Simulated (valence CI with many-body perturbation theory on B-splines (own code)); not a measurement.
# Md70+: what the settings do

Calculated by valence CI with perturbative core correlation (CI+MBPT): three valence electrons over a frozen Dirac-Fock core [Ar] 3d10, a basis of 6 s, 6 p, 5 d, 3 f, 1 g functions for each j, with the one-electron correlation potential Σ1 (screened to all orders), the two-electron term Σ2, the three-electron term Σ3, Breit, model QED; selected single and double excitations, second order for the rest, scaled by the run's own slope (own B-spline code, finite nucleus).

No measured spectrum was set against this ion. As an estimate, large intervals hold to a few tenths of a per cent, small ones and those within an open d or f shell to about a per cent.

The reference run has the lowest level (4s^2 4p1/2) J=1/2 and an ionisation energy of 5683.78 eV. Its largest variational space holds 3010 state functions.

Levels are named by their leading jj configuration (3d3/2^4 stands for four electrons in 3d with j = 3/2), which in mixed levels can hold well under half, so a name can repeat and another be missing. Letters in brackets count levels of one name in rising energy.

Changed runs:
A. lowest core n in screening and Σ2 1 → 3
B. averaging of valence orbitals over low configurations on → off
C. shift of the energy in Σ1 (hartree) 0 → -44.408
D. correlating orbitals by l 3 3 3 2 1 → 2 2 1 1 0; natural orbitals for correlation on → off (bad on purpose)

Excitation energies of the reference run in cm⁻¹, and shifts in cm⁻¹:

```tsv
Level	Reference	A	B	C	D
(4s 4p1/2^2) J=1/2	1422560	+15	+6.2	+281	-165
(4s^2 4p3/2) J=3/2	4271250	-4.1	-2.9	-507	-353
(4s 4p1/2 4p3/2) J=3/2 [a]	5510160	-119	+12	-223	-1131
(4s 4p1/2 4p3/2) J=5/2	5622600	-41	+10	-227	-679
(4s 4p1/2 4p3/2) J=3/2 [b]	5765100	+78	+4.5	-227	-331
(4s 4p1/2 4p3/2) J=1/2	5787590	+176	+4.3	-231	-316
(4s^2 4d3/2) J=3/2	6399420	+214	+54	-193	+405
(4p1/2^2 4p3/2) J=3/2	7178610	+123	+8.7	+50	-830
(4s^2 4d5/2) J=5/2	7212000	+164	+55	-493	+171
(4s 4p1/2 4d3/2) J=3/2 [a]	7529510	-60	+54	+98	-998
(4s 4p1/2 4d3/2) J=5/2	7637730	+9.4	+59	+94	-502
(4s 4p1/2 4d3/2) J=1/2	7801220	+183	+72	+90	+157
Ionisation energy (eV)	5683.78	+0.023	+0.0023	-0.40	-0.23
```

Run times: 5 timed runs behind this needed 27 to 36 s of wall time each (median 34 s), on one thread of Arm Neoverse N1. The hosts were shared, so the times are rough.
